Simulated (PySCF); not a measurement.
Isomers of C2H10O2SSi2.

All values: CAM-B3LYP/def2-SVPD (PySCF) at GFN2-xTB geometries, gas phase, one conformer each. Core orbitals are frozen in the response; Δα² is half the sum of the squared differences of the principal polarisabilities.

Question: Rank by mean static polarisability, lowest first.
A. `[CH3:1][O:2][SiH2:3][S:4][Si@H:5]([CH3:6])[OH:7]` with C1–O2–Si3–S4 -177°, O2–Si3–S4–Si5 -40°, Si3–S4–Si5–C6 164°, S4–Si5–O7–H -27°
B. `[CH3:1][O:2][SiH2:3][Si@H:4]([OH:5])[S:6][CH3:7]` with C1–O2–Si3–Si4 177°, O2–Si3–Si4–O5 180°, Si3–Si4–O5–H -160°, Si3–Si4–S6–C7 -64°
C. `[CH3:1][S:2][CH2:3][O:4][SiH2:5][O:6][SiH3:7]` with C1–S2–C3–O4 -65°, S2–C3–O4–Si5 -50°, C3–O4–Si5–O6 -175°, O4–Si5–O6–Si7 67°
D. `[OH:1][CH2:2][CH2:3][O:4][SiH2:5][S:6][SiH3:7]` with H–O1–C2–C3 168°, O1–C2–C3–O4 -63°, C2–C3–O4–Si5 40°, C3–O4–Si5–S6 172°, O4–Si5–S6–Si7 5°

Answer: C (15.01 Å³), A (15.36 Å³), D (15.59 Å³), B (15.81 Å³).

Question: Rank by polarisability anisotropy Δα, highest first.
A. `[CH3:1][S:2][Si@@H:3]([CH3:4])[O:5][SiH2:6][OH:7]` with C1–S2–Si3–C4 -178°, S2–Si3–O5–Si6 -31°, Si3–O5–Si6–O7 27°, O5–Si6–O7–H -42°
B. `[CH3:1][O:2][SiH:3]([O:4][CH3:5])[S:6][SiH3:7]` with C1–O2–Si3–O4 57°, O2–Si3–O4–C5 -171°, O2–Si3–S6–Si7 -48°
C. `[OH:1][CH2:2][CH2:3][O:4][SiH2:5][S:6][SiH3:7]` with H–O1–C2–C3 168°, O1–C2–C3–O4 -63°, C2–C3–O4–Si5 40°, C3–O4–Si5–S6 172°, O4–Si5–S6–Si7 5°
D. `[CH3:1][O:2][CH2:3][S:4][SiH2:5][O:6][SiH3:7]` with C1–O2–C3–S4 173°, O2–C3–S4–Si5 -39°, C3–S4–Si5–O6 -49°
E. `[CH3:1][S:2][SiH2:3][O:4][CH2:5][O:6][SiH3:7]` with C1–S2–Si3–O4 -177°, S2–Si3–O4–C5 -178°, Si3–O4–C5–O6 96°, O4–C5–O6–Si7 -20°
F. `[CH3:1][O:2][SiH2:3][S:4][Si@H:5]([CH3:6])[OH:7]` with C1–O2–Si3–S4 -177°, O2–Si3–S4–Si5 -40°, Si3–S4–Si5–C6 164°, S4–Si5–O7–H -27°

Answer: F (5.22 Å³), C (4.70 Å³), E (4.23 Å³), B (3.95 Å³), A (2.71 Å³), D (2.32 Å³).

Question: Rank by dipole moment, lowest first.
A. `[CH3:1][O:2][SiH2:3][Si@H:4]([OH:5])[S:6][CH3:7]` with C1–O2–Si3–Si4 177°, O2–Si3–Si4–O5 180°, Si3–Si4–O5–H -160°, Si3–Si4–S6–C7 -64°
B. `[CH3:1][O:2][Si@@H:3]([O:4][SiH3:5])[S:6][CH3:7]` with C1–O2–Si3–O4 -168°, O2–Si3–O4–Si5 53°, O2–Si3–S6–C7 -161°
C. `[CH3:1][S:2][Si@@H:3]([CH3:4])[O:5][SiH2:6][OH:7]` with C1–S2–Si3–C4 -178°, S2–Si3–O5–Si6 -31°, Si3–O5–Si6–O7 27°, O5–Si6–O7–H -42°
D. `[CH3:1][O:2][SiH2:3][S:4][SiH2:5][O:6][CH3:7]` with C1–O2–Si3–S4 -45°, O2–Si3–S4–Si5 -167°, Si3–S4–Si5–O6 -4°, S4–Si5–O6–C7 180°
E. `[CH3:1][S:2][SiH2:3][CH2:4][SiH:5]([OH:6])[OH:7]` with C1–S2–Si3–C4 -179°, S2–Si3–C4–Si5 67°, Si3–C4–Si5–O6 93°, C4–Si5–O6–H -151°, C4–Si5–O7–H -43°
F. `[CH3:1][O:2][SiH2:3][S:4][Si@H:5]([CH3:6])[OH:7]` with C1–O2–Si3–S4 -177°, O2–Si3–S4–Si5 -40°, Si3–S4–Si5–C6 164°, S4–Si5–O7–H -27°

Answer: B (0.27 D), C (0.82 D), E (1.43 D), A (1.74 D), D (2.02 D), F (2.29 D).

All values together:

```csv
SMILES,μ (D),HOMO (eV),LUMO (eV),α (Å³),Δα (Å³)
CS[SiH2]C[SiH](O)O,1.43,-8.23,0.79,15.29,4.55
COCS[SiH2]O[SiH3],2.71,-8.24,0.72,15.21,2.32
CO[SiH](OC)S[SiH3],0.48,-8.68,0.83,15.25,3.95
CS[SiH2]OCO[SiH3],2.23,-8.25,0.53,15.21,4.23
CS[Si@@H](C)O[SiH2]O,0.82,-8.30,0.92,14.82,2.71
CO[SiH2][Si@H](O)SC,1.74,-7.88,0.12,15.81,3.82
CO[SiH2]S[Si@H](C)O,2.29,-8.57,0.71,15.36,5.22
CO[SiH2]S[SiH2]OC,2.02,-8.39,0.61,15.30,5.09
OCCO[SiH2]S[SiH3],4.91,-8.02,0.67,15.59,4.70
CCO[SiH2]S[SiH2]O,0.81,-8.70,0.73,15.30,4.99
CO[Si@@H](O[SiH3])SC,0.27,-8.22,0.87,14.90,2.96
CSCO[SiH2]O[SiH3],0.85,-8.13,0.86,15.01,3.55
```

Conformers: `[CH3:1][S:2][SiH2:3][CH2:4][SiH:5]([OH:6])[OH:7]` with C1–S2–Si3–C4 -179°, S2–Si3–C4–Si5 67°, Si3–C4–Si5–O6 93°, C4–Si5–O6–H -151°, C4–Si5–O7–H -43°; `[CH3:1][O:2][CH2:3][S:4][SiH2:5][O:6][SiH3:7]` with C1–O2–C3–S4 173°, O2–C3–S4–Si5 -39°, C3–S4–Si5–O6 -49°; `[CH3:1][O:2][SiH:3]([O:4][CH3:5])[S:6][SiH3:7]` with C1–O2–Si3–O4 57°, O2–Si3–O4–C5 -171°, O2–Si3–S6–Si7 -48°; `[CH3:1][S:2][SiH2:3][O:4][CH2:5][O:6][SiH3:7]` with C1–S2–Si3–O4 -177°, S2–Si3–O4–C5 -178°, Si3–O4–C5–O6 96°, O4–C5–O6–Si7 -20°; `[CH3:1][S:2][Si@@H:3]([CH3:4])[O:5][SiH2:6][OH:7]` with C1–S2–Si3–C4 -178°, S2–Si3–O5–Si6 -31°, Si3–O5–Si6–O7 27°, O5–Si6–O7–H -42°; `[CH3:1][O:2][SiH2:3][Si@H:4]([OH:5])[S:6][CH3:7]` with C1–O2–Si3–Si4 177°, O2–Si3–Si4–O5 180°, Si3–Si4–O5–H -160°, Si3–Si4–S6–C7 -64°; `[CH3:1][O:2][SiH2:3][S:4][Si@H:5]([CH3:6])[OH:7]` with C1–O2–Si3–S4 -177°, O2–Si3–S4–Si5 -40°, Si3–S4–Si5–C6 164°, S4–Si5–O7–H -27°; `[CH3:1][O:2][SiH2:3][S:4][SiH2:5][O:6][CH3:7]` with C1–O2–Si3–S4 -45°, O2–Si3–S4–Si5 -167°, Si3–S4–Si5–O6 -4°, S4–Si5–O6–C7 180°; `[OH:1][CH2:2][CH2:3][O:4][SiH2:5][S:6][SiH3:7]` with H–O1–C2–C3 168°, O1–C2–C3–O4 -63°, C2–C3–O4–Si5 40°, C3–O4–Si5–S6 172°, O4–Si5–S6–Si7 5°; `[CH3:1][CH2:2][O:3][SiH2:4][S:5][SiH2:6][OH:7]` with C1–C2–O3–Si4 67°, C2–O3–Si4–S5 44°, O3–Si4–S5–Si6 169°, Si4–S5–Si6–O7 -65°, S5–Si6–O7–H -49°; `[CH3:1][O:2][Si@@H:3]([O:4][SiH3:5])[S:6][CH3:7]` with C1–O2–Si3–O4 -168°, O2–Si3–O4–Si5 53°, O2–Si3–S6–C7 -161°; `[CH3:1][S:2][CH2:3][O:4][SiH2:5][O:6][SiH3:7]` with C1–S2–C3–O4 -65°, S2–C3–O4–Si5 -50°, C3–O4–Si5–O6 -175°, O4–Si5–O6–Si7 67°.

Time and hardware: 12 timed runs behind this (TDDFT CAM-B3LYP/def2-SVPD; inputs of 17 atoms) took 42 s to 2.9 min of wall time each (median 2.4 min), on one thread of various AMD EPYC, Arm Neoverse and Intel Xeon processors. The hosts were shared with other jobs, which can slow a run.
